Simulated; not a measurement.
As30+, 3 electrons, occupied as [He] 2p1 (not the ground configuration).

Method: scalar-relativistic Kohn-Sham, SCAN, spin-polarised, spherical densities, finite nucleus; open shells are filled with parallel spins first; meta-GGA in the generalised Kohn-Sham scheme; Fermi nuclear charge, rms radius 4.0968 fm; computed with a radial shooting solver on a logarithmic mesh with Libxc functionals.

Energy parts (eV):
total: -32817.044
kinetic: 33733.387
electron-nucleus: -67530.969
Hartree: 1631.435
exchange-correlation: -650.897

Orbitals (lengths in bohr, moments of r in powers of bohr):
orbital	occ.	eigenvalue (eV)	<r>
1s up	1	-14086.25	0.04521
1s down	1	-14073.37	0.04514
2p up	1	-3254.893	0.1583

The highest occupied level is 2p up at -3254.9 eV. The electron density at the nucleus is 3.248e+04 e/bohr^3 (large components only). Summed over all electrons, <r^2> = 0.03563 bohr^2, which gives a Langevin (diamagnetic) susceptibility term of -0.0282 x 10^-6 cm^3/mol. Spin moment in Bohr magnetons: 1. The density falls to 0.001 e/bohr^3 at r = 0.55 bohr. The spin density at the nucleus is -29.74 e/bohr^3 (1s -29.74).

Empty levels of this run are not shown, since the potential may be unsettled where no density lies.

Time and hardware: the calculation behind this took 0.06 s of wall time on one thread (processor not recorded).
